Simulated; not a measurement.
Relaxing a trial structure of C4H8GaN

The starting geometry of this gas-phase singlet was optimised with GFN2-xTB.

```xyz
14

C    -0.3917    1.3067   -0.3640
C    -0.0552   -2.0813    0.7526
C     1.2001   -2.2460   -0.0998
C     0.1233   -1.3346    1.9365
Ga   -1.2326   -0.2890    0.5482
N     0.0015   -0.4504    2.6877
H    -1.0773    2.1570   -0.4063
H     0.4949    1.6072    0.2010
H    -0.0848    1.0627   -1.3849
H    -2.6476   -0.4654    1.1755
H    -0.5431   -3.0382    0.9567
H     1.9316   -2.8924    0.3880
H     1.6651   -1.2748   -0.2807
H     0.9393   -2.6885   -1.0601
```

Predict what it relaxes into with B3LYP-D3(BJ)/def2-SVP.

A bond breaks, leaving `[CH3][GaH][C@@H](C)C#N`. Contacts that open: C4–Ga5 (2.20 → 2.71 Å).

The energy falls by 0.35 eV over 22 steps:

```csv
step,E − E(last) (eV)
1,0.345
3,0.171
6,0.034
8,0.010
10,0.003
13,0.000
15,0.000
17,0.000
20,0.000
22,0.000
```

Final geometry (Å):

```yaml
atoms:
  - { symbol: C, position_ang: [-0.4317, 1.2073, -0.5107] }
  - { symbol: C, position_ang: [-0.0707, -1.8667, 0.8973] }
  - { symbol: C, position_ang: [1.1277, -2.0615, -0.0469] }
  - { symbol: C, position_ang: [0.3145, -1.4667, 2.2388] }
  - { symbol: Ga, position_ang: [-1.2965, -0.3239, 0.3839] }
  - { symbol: N, position_ang: [0.5938, -1.0464, 3.2873] }
  - { symbol: H, position_ang: [-1.1196, 2.0504, -0.6655] }
  - { symbol: H, position_ang: [0.4221, 1.5502, 0.0968] }
  - { symbol: H, position_ang: [-0.0307, 0.8944, -1.4893] }
  - { symbol: H, position_ang: [-2.8142, -0.4446, 0.7740] }
  - { symbol: H, position_ang: [-0.6751, -2.7852, 0.9697] }
  - { symbol: H, position_ang: [1.8055, -2.8534, 0.3109] }
  - { symbol: H, position_ang: [1.7164, -1.1365, -0.1427] }
  - { symbol: H, position_ang: [0.7819, -2.3443, -1.0532] }
```

The end wasn't checked by frequencies. Run with an electronic-structure code, 63 s on 2 threads of Intel(R) Xeon(R) 6975P-C (Granite Rapids), with other jobs on the host.
